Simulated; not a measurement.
Gas-phase electronic energies from the program, PBE0-D4/def2-TZVP geometries. CBS: MP2 limit from def2 TZ/QZ plus the TZ coupled-cluster correction, frozen cores. This one scheme is used for every species. DFT in def2-TZVPP. For Ge outer-core shells are correlated without core-valence functions, which leaves a few kJ/mol of doubt a bond. Scalar relativity is left out up to krypton. One conformer a species, not always the lowest.

`O[SiH](O)C#[C][GeH3]` + NH₃ → `NC#[C][GeH3]` + `O[SiH2]O`  (substitution at a C–Si bond)

`O[SiH](O)C#[C][GeH3]`:

```xyz
12

O    -2.255   -1.424    1.106
Si   -0.623   -1.504    1.232
O    -0.138   -1.203    2.759
C     0.072   -0.287    0.051
C     0.519    0.515   -0.744
Ge    1.245    1.763   -1.984
H    -2.609   -0.887    0.396
H    -0.127   -2.859    0.937
H    -0.370   -0.358    3.148
H     2.678    1.339   -2.319
H     0.375    1.755   -3.246
H     1.232    3.152   -1.337
```

NH₃:

Cartesian coordinates in Å:
```
N 0.139 0.236 -0.067
H 0.204 -0.460 -0.800
H 0.502 -0.188 0.778
H -0.845 0.413 0.088
```

`NC#[C][GeH3]`:

Cartesian coordinates in Å:
```
N 0.486 -2.001 1.375
C 0.222 -0.917 0.634
C 0.020 0.088 -0.010
Ge -0.284 1.654 -1.012
H -0.246 -2.288 2.006
H 0.906 -2.775 0.883
H -1.796 1.890 -1.156
H 0.351 2.868 -0.316
H 0.342 1.480 -2.404
```

`O[SiH2]O`:

Cartesian coordinates in Å:
```
O -0.357 0.071 -1.404
Si -0.348 -0.124 0.226
O 1.108 0.196 0.915
H -0.233 0.956 -1.748
H -1.270 0.825 0.891
H -0.739 -1.539 0.418
H 1.839 -0.386 0.702
```

```
               species  PBE energy (Eh)
`O[SiH](O)C#[C][GeH3]`      -2596.18706
                   NH₃        -56.51059
        `NC#[C][GeH3]`      -2210.46473
            `O[SiH2]O`       -442.20315
```

Question: Work out ΔE.

Answer: ΔE = (-2210.46473) + (-442.20315) − (-2596.18706) − (-56.51059) = 0.02977 Eh = +78.2 kJ/mol. CCSD(T)/CBS gives +103.7 kJ/mol.

Largest T1 diagnostic among the species: 0.012.

The D4 term adds +5.6 kJ/mol with B3LYP and +3.4 kJ/mol with PBE0; it sums over pairs of atoms, weighted by their polarisabilities, and B3LYP, whose exchange is more repulsive, gets the larger term. In def2-TZVPP, CCSD(T) changes the Hartree–Fock value by +13.1 kJ/mol (the triples alone add +2.0 kJ/mol) and MP2 changes it by +15.5 kJ/mol.

B3LYP here is the variant with VWN-RPA as its local correlation; programs differ in this.

Wall-clock times of runs on species here (4 to 12 atoms): PBE0-D4/def2-TZVPP single point (4 runs), 0.46 to 3.4 s each on 2 to 4 threads, plus one NVIDIA H100 GPU for one of the runs; CCSD(T)/def2-TZVPP single point (4 runs), 1.6 s to 2.3 min each on 2 to 4 threads, plus one NVIDIA H100 GPU for one of the runs; PBE0-D4/def2-TZVP relaxation (4 runs), 2.4 to 29 s each on 2 to 4 threads, plus one NVIDIA H100 GPU for one of the runs; PBE0-D4/def2-TZVP vibrational analysis (3 runs), 7.5 s to 2.7 min each on 2 to 4 threads. They ran on AMD EPYC 7R13 or Arm Neoverse V1. The hosts and some GPUs were shared, so the times are rough. The program was a development build.
